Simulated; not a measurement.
`C[O][AlH][O]C` and `C[O][InH][O]C` differ in one element.

PBE0-D4/def2-TZVP geometries, multiplicity 1. Each molecule was computed in one conformer, which needn't be the lowest.

Elements past krypton have def2 core potentials.

```
                           property  `C[O][AlH][O]C`
HOMO–LUMO gap (PBE/def2-TZVPP) / eV             5.60
HOMO energy (B3LYP/def2-TZVPP) / eV            -7.74
 LUMO energy (PBE0/def2-TZVPP) / eV            -0.04
 HOMO energy (PBE0/def2-TZVPP) / eV            -7.97
  LUMO energy (PBE/def2-TZVPP) / eV            -0.81
LUMO energy (B3LYP/def2-TZVPP) / eV            -0.27
```

(1) Give the same properties after the change, and the shifts. (An estimate is asked.)

Answers

(1) The program gave:
| property | `C[O][InH][O]C` | shift |
| --- | --- | --- |
| HOMO–LUMO gap (PBE/def2-TZVPP) / eV | 3.94 | -1.66 |
| HOMO energy (B3LYP/def2-TZVPP) / eV | -7.06 | 0.68 |
| LUMO energy (PBE0/def2-TZVPP) / eV | -1.11 | -1.07 |
| HOMO energy (PBE0/def2-TZVPP) / eV | -7.29 | 0.68 |
| LUMO energy (PBE/def2-TZVPP) / eV | -1.87 | -1.06 |
| LUMO energy (B3LYP/def2-TZVPP) / eV | -1.39 | -1.12 |

With PBE0 the HOMO rises by 0.68 eV and the LUMO falls by 1.07 eV, so the gap narrows by about 1.75 eV. PBE moves the HOMO by 0.61 eV and ωB97M-V by 0.70 eV.

B3LYP here is the variant with VWN-RPA as its local correlation; programs differ in this.

Positive LUMOs are unbound, so they and the gaps depend on the basis.

Wall times of runs on species here (12 atoms): PBE0-D4/def2-TZVPP single point (2 runs), 2.4 to 3.5 s each; B97M-V/def2-TZVPP single point (2 runs), 7.5 to 11 s each; PBE0-D4/def2-TZVP relaxation (2 runs), 37 s to 2.6 min each; PBE0-D4/def2-TZVP vibrational analysis (2 runs), 2.3 to 3.9 min each. They ran on 4 threads of Arm Neoverse V1 or Arm Neoverse V2. The hosts were shared with other jobs. The program was a development build.
